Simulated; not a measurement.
A set of 12 reactions (redistribution), with CCSD(T)/CBS values in kJ/mol:

```csv
reaction,ΔE
`F[SiH](F)[SiH2]Cl` + `C=CBC=C` → `C=C[SiH2][SiH](F)F` + `C=CBCl`,12.8
`C[Si](C)(C)[Sn]([Cl])([Cl])[Cl]` + `CC(C)[NH][Al]([F])[F]` → `CC(C)[NH][Sn]([Cl])([Cl])[Cl]` + `C[Si](C)(C)[Al]([F])[F]`,137.5
`F[SiH](F)[SiH2]Cl` + `[F][Al]1[NH]C[S]1` → `F[Si](F)(F)[SiH2]Cl` + `C1[NH][AlH][S]1`,19.6
`C[CH](C)[In]([OH])[CH](C)C` + `C[N](C)[Ga]([F])[SH]` → `C[CH](C)[In]([CH](C)C)[N](C)C` + `[OH][Ga]([F])[SH]`,15.0
`CN([SiH3])[SiH2]F` + `N#CB(F)Cl` → `CN([SiH2]F)[SiH2]Cl` + `N#CBF`,-27.7
`[F][Zr]([F])([F])[SeH]` + `F[SiH](F)[SeH]` → `[F][Zr]([F])([SeH])[SeH]` + `F[SiH](F)F`,-27.1
`CC(C)[O][ZnH]` + `BOCF` → `FC[O][ZnH]` + `BOC(C)C`,-36.1
`N[SiH2]CBO` + `CC[SiH2]CO` → `N[SiH2][SiH2]CO` + `CCCBO`,57.6
`[NH2][Ga]([F])[SiH2]F` + `C[NH][SnH3]` → `C[NH][Ga]([NH2])[F]` + `F[SiH2][SnH3]`,-46.6
`C[SiH2][SiH2]CF` + `[NH2][AlH][OH]` → `C[SiH2][AlH][OH]` + `N[SiH2]CF`,47.0
`N[SiH2]CBO` + `[SiH3][TeH]` → `OB[SiH3]` + `N[SiH2]C[TeH]`,125.5
`[OH][InH][S][SiH2]F` + `CC[SiH2]C` → `C[CH2][InH][OH]` + `C[SiH2]S[SiH2]F`,55.1
```

Calculated with an electronic-structure code (gas phase, PBE0-D4/def2-TZVP geometries, no zero-point term in ΔE). CBS: MP2 limit from def2 TZ/QZ plus the TZ coupled-cluster correction, frozen cores. This one scheme is used for every species. Functionals use def2-TZVPP. B3LYP here is the variant with VWN-RPA as its local correlation; programs differ in this. def2 core potentials past Kr. For Ga, In, Se, Sn, Te, Zr outer-core shells are correlated without core-valence functions, which leaves a few kJ/mol of doubt a bond. Scalar relativity is left out up to krypton. One conformer a species, not always the lowest. Close contacts that the SMILES don't draw, and that count in the energies: F···In 2.62 Å in `[OH][InH][S][SiH2]F`.

Q: Give the mean, mean absolute and largest difference (level minus CCSD(T)/CBS, kJ/mol) for: PBE-D4, r2SCAN-D4, B3LYP-D4, ωB97X-V, ωB97M-V, PBE, r2SCAN, PBE0, HF/def2-TZVPP, MP2/def2-TZVPP, SCS-MP2/def2-TZVPP, CCSD(T)/def2-TZVPP, HF/CBS(def2), CCSD/CBS(def2). (Estimate.)

A: The calculation gave: 
```csv
level,mean,mean absolute,largest
PBE-D4,1.1,6.0,20.9
r2SCAN-D4,3.1,4.2,9.9
B3LYP-D4,2.4,3.7,11.0
ωB97X-V,1.6,3.3,19.4
ωB97M-V,2.8,4.2,13.2
PBE,1.2,6.8,21.4
r2SCAN,3.2,4.4,10.2
PBE0,1.2,4.6,13.6
HF/def2-TZVPP,1.2,6.5,15.7
MP2/def2-TZVPP,0.6,4.7,9.1
SCS-MP2/def2-TZVPP,0.2,2.6,5.4
CCSD(T)/def2-TZVPP,-1.4,2.4,6.2
HF/CBS(def2),1.0,6.7,15.1
CCSD/CBS(def2),0.6,1.5,4.0
```

The largest T1 diagnostic in the set is 0.016, for `[F][Zr]([F])([F])[SeH]` (customary mark 0.02).

CCSD(T)/CBS is a level of theory with its own doubt, and the functionals carry their triple-zeta basis error, so these figures describe this set and don't rank the functionals.

Wall-clock times of runs on species here (5 to 30 atoms): PBE-D4/def2-TZVPP single point (46 runs), 1.1 to 8 s each on 2 to 10 threads, plus one NVIDIA H100 GPU for 9 of the runs; B3LYP-D4/def2-TZVPP single point (46 runs), 1.7 to 9.5 s each on 2 to 10 threads, plus one NVIDIA H100 GPU for 9 of the runs; wB97M-V/def2-TZVPP single point (46 runs), 4.2 to 24 s each on 2 to 10 threads, plus one NVIDIA H100 GPU for 9 of the runs; PBE0-D4/def2-TZVP vibrational analysis (34 runs), 37 s to 5.3 min each on 2 to 4 threads, plus one NVIDIA H100 GPU for 2 of the runs. They ran on various AMD EPYC, Arm Neoverse and Intel Xeon processors (where recorded). Some hosts and some GPUs were shared, and the program was a development build.
